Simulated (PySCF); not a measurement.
Al(H)2(OH)(MeCN) (C₂H₆AlNO), SMILES CC#N.[OH][AlH2] (of its parts, which are bonded in the computed structure), neutral, multiplicity 1.

Coordinates come from a PBE-D3(BJ)/def2-SVP optimisation. The structure was generated by enumeration; whether it is a known compound was not checked.

Calculation: PBE0/def2-TZVP in PySCF.

The molecule is in vacuum.

```yaml
total_energy: -452.00193 hartree
highest_occupied_level: -7.01 eV
lowest_empty_level: -0.98 eV
orbital_gap: 6.02 eV
dipole_moment: 8.33 D
quadrupole, principal values (traceless, Buckingham form, about the centre of nuclear charge): -12.30, -5.08, 17.38 D·Å
mean_static_polarisability: 63.2 bohr³ (9.37 Å³)
polarisability_principal_values: 52.0, 53.0, 84.7 bohr³
```
